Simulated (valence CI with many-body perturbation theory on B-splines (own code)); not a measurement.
The numbers below are computed, except where a source is named.
# Cf82+: magnetic and hyperfine properties of the levels

Method: valence CI with perturbative core correlation (CI+MBPT): six valence electrons over a frozen Dirac-Fock core [Ne], radial functions for each j: 9 s, 9 p, 8 d, 6 f, 3 g, 1 h, with the one-electron correlation potential Σ1, the two-electron term Σ2, the three-electron term Σ3, Breit, model QED; selected CI, second order for the rest, scaled by the run's own slope (own B-spline code, finite nucleus).

The last digits are not significant, and no measured levels were compared; by estimate large intervals hold to a few tenths of a per cent, small ones and those within an open d or f shell to about a per cent. Among the levels kept, up to 1400 cm⁻¹ of a level comes from second order outside the variational space, and about a tenth of that is noise between levels of different J, which matters for small intervals.

A/g_I is the dipole constant over the nuclear g factor μ/I (μ in nuclear magnetons, uniformly magnetised nucleus), B/Q the quadrupole constant per barn. Both hold the static response of the core; the bare values leave it out. Large factors of s and p1/2 electrons are usually good to 5 to 10 %; those of open d and f shells near neutrality can be off by tens of per cent, and small factors of p3/2, d and f electrons come from cancelling terms and can be off by a factor of two or in sign, in half-filled shells by more. B is blank for J = 1/2, where it vanishes, and for nearly pure S terms. Energies count from the lowest level. Levels with J = 0 are left out.

Levels are named by their leading jj configuration (3d3/2^4 stands for four electrons in 3d with j = 3/2), which in mixed levels can hold well under half, so a name can repeat and another be missing. Letters in brackets count levels of one name in rising energy.

| Level | E (eV) | g | A/g_I (MHz) | A/g_I bare | B/Q (MHz/b) | B/Q bare |
| --- | --- | --- | --- | --- | --- | --- |
| (3s^2 3p1/2^2 3p3/2^2) J=2 | 0.0 | 1.312 | 567000 | 563000 | 38700 | 38300 |
| (3s^2 3p1/2^2 3p3/2 3d3/2) J=2 | 339.3 | 1.035 | 437000 | 441000 | -6530 | -6220 |
| (3s^2 3p1/2^2 3p3/2 3d3/2) J=3 | 352.1 | 1.053 | 435000 | 439000 | 1420000 | 1420000 |
| (3s^2 3p1/2^2 3p3/2 3d3/2) J=1 | 352.6 | 1.061 | 430000 | 434000 | -575000 | -572000 |
| (3s^2 3p1/2^2 3p3/2 3d5/2) J=4 | 637.4 | 1.230 | 283000 | 286000 | 1430000 | 1420000 |
| (3s^2 3p1/2^2 3p3/2 3d5/2) J=2 | 650.5 | 1.202 | 155000 | 161000 | -809000 | -800000 |
| (3s^2 3p1/2^2 3p3/2 3d5/2) J=3 | 674.9 | 1.206 | 249000 | 252000 | -134000 | -129000 |
| (3s^2 3p1/2^2 3p3/2 3d5/2) J=1 | 692.3 | 1.061 | -224000 | -210000 | 182000 | 181000 |
| (3s^2 3p1/2^2 3d3/2^2) J=2 | 693.6 | 0.760 | 308000 | 319000 | 3830 | 4040 |
| (3s^2 3p1/2^2 3d3/2 3d5/2) J=3 | 1000.2 | 1.060 | 171000 | 179000 | 57700 | 58100 |
| (3s^2 3p1/2^2 3d3/2 3d5/2) J=2 | 1015.7 | 1.149 | 132000 | 139000 | -107000 | -110000 |
| (3s^2 3p1/2^2 3d3/2 3d5/2) J=4 | 1021.0 | 1.034 | 187000 | 195000 | 408000 | 416000 |
| (3s^2 3p1/2^2 3d3/2 3d5/2) J=1 | 1024.4 | 1.485 | -27700 | -24800 | 78700 | 80000 |
| (3s^2 3p1/2^2 3d5/2^2) J=4 | 1318.5 | 1.171 | 116000 | 123000 | 174000 | 177000 |
| (3s^2 3p1/2^2 3d5/2^2) J=2 | 1333.0 | 1.185 | 116000 | 122000 | -117000 | -118000 |
| (3s^2 3p1/2 3p3/2^3) J=1 | 1418.1 | 1.479 | -1680000 | -1650000 | -618000 | -612000 |
| (3s^2 3p1/2 3p3/2^3) J=2 | 1430.3 | 1.136 | 2840000 | 2800000 | -1280000 | -1270000 |
| (3s 3p1/2^2 3p3/2^3) J=2 | 1710.8 | 1.432 | 5990000 | 5890000 | -1110000 | -1100000 |
| (3s^2 3p1/2 3p3/2^2 3d3/2) J=1 [a] | 1729.0 | 1.158 | -2880000 | -2820000 | -384000 | -381000 |
| (3s^2 3p1/2 3p3/2^2 3d3/2) J=2 [a] | 1742.1 | 1.029 | 1330000 | 1320000 | -603000 | -597000 |
| (3s^2 3p1/2 3p3/2^2 3d3/2) J=1 [b] | 1752.4 | 1.056 | 1170000 | 1160000 | -298000 | -296000 |
| (3s^2 3p1/2 3p3/2^2 3d3/2) J=3 [a] | 1752.4 | 1.042 | 1330000 | 1320000 | 70900 | 72700 |
| (3s^2 3p1/2 3p3/2^2 3d3/2) J=4 | 1761.1 | 1.026 | 1600000 | 1590000 | 227000 | 232000 |
| (3s^2 3p1/2 3p3/2^2 3d3/2) J=2 [b] | 1783.2 | 0.776 | 2500000 | 2480000 | 746000 | 745000 |
| (3s^2 3p1/2 3p3/2^2 3d3/2) J=3 [b] | 1804.0 | 1.144 | -23700 | -14200 | 112000 | 114000 |
| (3s^2 3p1/2 3p3/2^2 3d3/2) J=2 [c] | 1819.0 | 1.240 | 1370000 | 1360000 | -174000 | -176000 |
| (3s^2 3p1/2 3p3/2^2 3d3/2) J=1 [c] | 1829.3 | 1.273 | -266000 | -253000 | 715000 | 709000 |
| (3s^2 3p1/2 3p3/2^2 3d3/2) J=1 [d] | 1849.3 | 1.034 | -2310000 | -2250000 | -556000 | -548000 |
| (3s 3p1/2^2 3p3/2^2 3d3/2) J=2 [a] | 2029.0 | 1.373 | 4860000 | 4790000 | -368000 | -369000 |
| (3s 3p1/2^2 3p3/2^2 3d3/2) J=1 [a] | 2034.3 | 1.678 | 4430000 | 4360000 | -249000 | -246000 |
| (3s^2 3p1/2 3p3/2^2 3d5/2) J=4 [a] | 2034.5 | 1.288 | -552000 | -537000 | 323000 | 325000 |
| (3s^2 3p1/2 3p3/2^2 3d5/2) J=3 [a] | 2035.1 | 1.303 | -856000 | -836000 | 138000 | 139000 |
| (3s 3p1/2^2 3p3/2^2 3d3/2) J=3 [a] | 2042.8 | 1.271 | 3910000 | 3860000 | 13100 | 10500 |
| (3s 3p1/2^2 3p3/2^2 3d3/2) J=4 | 2048.9 | 1.189 | 3480000 | 3430000 | 352000 | 355000 |
| (3s^2 3p1/2 3p3/2^2 3d5/2) J=4 [b] | 2051.6 | 1.162 | 1410000 | 1400000 | 70500 | 72100 |

The calculation behind this took 7.5 min (wall time) on one thread of Intel Xeon at 2.3 GHz. The host was shared, so the time is rough.
